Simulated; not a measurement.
Born–Oppenheimer molecular dynamics of C2H7NOSi (12 atoms, charge 0, multiplicity 1). It starts from a relaxed structure.

Level of theory: RKS revPBE-D4/STO-3G.

- ensemble: NVT, Nosé–Hoover chain
- time step: 0.5 fs
- steps asked: 400
- set temperature: 400 K
- thermostat: time constant 50 fs, chain length 3
- seed: 570316

Frames 5 fs apart, positions in Å.

Velocities at 65.0 fs (Å/ps):

```
C -0.91 -4.33 2.25
C -4.09 5.51 2.83
O -0.33 -1.05 -1.36
N 3.79 2.14 -2.53
Si -0.62 1.99 0.67
H -13.44 5.63 8.77
H 21.68 -7.50 5.72
H -24.76 -1.68 -7.27
H 25.31 10.21 -13.94
H 0.26 -28.02 2.78
H 4.82 -24.16 -16.20
H 15.66 -37.11 -2.58
```

```xyz
12
Properties=species:S:1:pos:R:3 time_fs=65.0 energy_less_start_eV=0.342 T=292
C -1.463 0.811 0.456
C -0.618 -0.189 0.879
O -1.006 -1.327 1.675
N 0.715 -0.420 0.309
Si 1.125 0.172 -1.307
H -2.510 0.859 0.783
H -1.102 1.553 -0.292
H -0.043 -1.696 1.954
H 1.433 -0.661 1.035
H 1.150 1.620 -1.319
H 0.060 -0.308 -2.213
H 2.413 -0.473 -1.710
12
Properties=species:S:1:pos:R:3 time_fs=70.0 energy_less_start_eV=0.406 T=255
C -1.471 0.790 0.468
C -0.622 -0.176 0.887
O -1.016 -1.325 1.670
N 0.728 -0.406 0.299
Si 1.124 0.172 -1.307
H -2.513 0.882 0.797
H -1.033 1.509 -0.215
H -0.110 -1.739 1.915
H 1.536 -0.587 0.947
H 1.186 1.619 -1.342
H 0.134 -0.374 -2.242
H 2.375 -0.546 -1.669
12
Properties=species:S:1:pos:R:3 time_fs=75.0 energy_less_start_eV=0.354 T=309
C -1.475 0.772 0.481
C -0.589 -0.201 0.889
O -1.039 -1.310 1.672
N 0.723 -0.387 0.293
Si 1.124 0.164 -1.310
H -2.524 0.886 0.798
H -1.037 1.573 -0.152
H -0.122 -1.798 1.847
H 1.554 -0.481 0.931
H 1.267 1.682 -1.433
H 0.180 -0.352 -2.251
H 2.337 -0.484 -1.581
12
Properties=species:S:1:pos:R:3 time_fs=80.0 energy_less_start_eV=0.376 T=310
C -1.460 0.758 0.493
C -0.563 -0.229 0.879
O -1.058 -1.294 1.684
N 0.714 -0.369 0.293
Si 1.123 0.166 -1.316
H -2.509 0.813 0.809
H -1.121 1.637 -0.061
H -0.193 -1.884 1.743
H 1.488 -0.370 1.003
H 1.332 1.537 -1.530
H 0.109 -0.312 -2.307
H 2.519 -0.456 -1.534
12
Properties=species:S:1:pos:R:3 time_fs=85.0 energy_less_start_eV=0.342 T=349
C -1.435 0.745 0.511
C -0.583 -0.232 0.854
O -1.071 -1.284 1.702
N 0.721 -0.359 0.303
Si 1.132 0.157 -1.332
H -2.485 0.649 0.851
H -1.165 1.688 0.004
H -0.304 -1.985 1.649
H 1.445 -0.273 1.068
H 1.372 1.620 -1.607
H 0.115 -0.252 -2.247
H 2.441 -0.349 -1.484
12
Properties=species:S:1:pos:R:3 time_fs=90.0 energy_less_start_eV=0.331 T=368
C -1.442 0.750 0.530
C -0.609 -0.241 0.826
O -1.079 -1.274 1.724
N 0.740 -0.357 0.320
Si 1.145 0.161 -1.347
H -2.455 0.536 0.872
H -1.164 1.683 0.048
H -0.414 -2.080 1.507
H 1.466 -0.200 1.060
H 1.316 1.614 -1.587
H 0.068 -0.295 -2.231
H 2.495 -0.400 -1.529
12
Properties=species:S:1:pos:R:3 time_fs=95.0 energy_less_start_eV=0.353 T=363
C -1.482 0.765 0.550
C -0.608 -0.268 0.808
O -1.079 -1.269 1.739
N 0.762 -0.360 0.331
Si 1.160 0.167 -1.356
H -2.535 0.588 0.863
H -1.169 1.699 0.049
H -0.540 -2.068 1.391
H 1.511 -0.148 1.052
H 1.210 1.579 -1.508
H 0.079 -0.383 -2.203
H 2.502 -0.487 -1.644
12
Properties=species:S:1:pos:R:3 time_fs=100.0 energy_less_start_eV=0.573 T=205
C -1.520 0.766 0.570
C -0.611 -0.268 0.801
O -1.072 -1.263 1.745
N 0.784 -0.369 0.328
Si 1.175 0.161 -1.359
H -2.588 0.751 0.822
H -1.213 1.681 0.044
H -0.622 -2.143 1.314
H 1.487 -0.129 1.069
H 1.145 1.693 -1.462
H 0.161 -0.442 -2.150
H 2.348 -0.456 -1.763
12
Properties=species:S:1:pos:R:3 time_fs=105.0 energy_less_start_eV=0.636 T=165
C -1.535 0.757 0.580
C -0.632 -0.238 0.805
O -1.055 -1.266 1.738
N 0.793 -0.383 0.313
Si 1.179 0.164 -1.350
H -2.615 0.827 0.835
H -1.215 1.651 0.017
H -0.700 -2.130 1.359
H 1.439 -0.121 1.118
H 1.140 1.578 -1.456
H 0.121 -0.487 -2.185
H 2.477 -0.449 -1.908
12
Properties=species:S:1:pos:R:3 time_fs=110.0 energy_less_start_eV=0.435 T=329
C -1.540 0.768 0.572
C -0.645 -0.222 0.818
O -1.041 -1.260 1.730
N 0.777 -0.399 0.305
Si 1.181 0.153 -1.345
H -2.575 0.737 0.919
H -1.177 1.622 -0.016
H -0.627 -2.179 1.327
H 1.400 -0.118 1.102
H 1.171 1.627 -1.515
H 0.136 -0.408 -2.151
H 2.450 -0.292 -1.862
12
Properties=species:S:1:pos:R:3 time_fs=115.0 energy_less_start_eV=0.386 T=382
C -1.530 0.785 0.552
C -0.637 -0.228 0.829
O -1.027 -1.261 1.722
N 0.736 -0.417 0.304
Si 1.178 0.148 -1.338
H -2.536 0.632 1.011
H -1.210 1.652 -0.043
H -0.510 -2.017 1.317
H 1.431 -0.113 1.056
H 1.197 1.640 -1.555
H 0.096 -0.343 -2.178
H 2.522 -0.200 -1.734
12
Properties=species:S:1:pos:R:3 time_fs=120.0 energy_less_start_eV=0.465 T=340
C -1.506 0.782 0.539
C -0.627 -0.214 0.829
O -1.018 -1.261 1.716
N 0.696 -0.436 0.304
Si 1.168 0.155 -1.332
H -2.480 0.667 1.004
H -1.328 1.703 -0.043
H -0.264 -1.965 1.329
H 1.440 -0.151 0.991
H 1.188 1.546 -1.515
H 0.103 -0.336 -2.249
H 2.637 -0.260 -1.579
```

Of the whole run (200 fs, mean temperature of the second half 389 K): The conserved energy stayed within 0.5 meV per atom of its start (net change 0.16 meV per atom), so the integration is sound. A run of 0.2 ps of so small a system gives no equilibrium averages. Limits of this set-up: minimal basis.

The run took 11 min on 1 thread of Arm Neoverse V1, with other jobs on the host, peak memory 0.083 GiB.
